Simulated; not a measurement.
```xyz
14

B    -0.535    2.394    0.606
C     0.426    1.214    0.312
C    -0.199   -0.116   -0.026
O     0.810   -1.061   -0.271
C     0.295   -2.322   -0.591
H    -1.728    2.274    0.555
H    -0.083    3.466    0.891
H     1.100    1.530   -0.499
H     1.106    1.105    1.170
H    -0.842   -0.458    0.801
H    -0.848   -0.019   -0.912
H    -0.318   -2.728    0.227
H    -0.324   -2.288   -1.499
H     1.138   -2.991   -0.765
```

Total charge 0; spin multiplicity 1.

List the CAM-B3LYP/def2-TZVPP orbital energies in eV. (Best estimate.)

Computed: Occupied: -522.45, -279.98, -279.85, -278.28, -185.71, -30.54, -23.13, -20.61, -18.80, -15.72, -15.26, -14.86, -14.21, -13.43, -12.31, -11.51, -10.83, -10.76, -10.43, -8.88. Lowest empty: -0.29, 1.95, 2.38, 3.05, 3.22, 3.31, 3.64, 4.22.
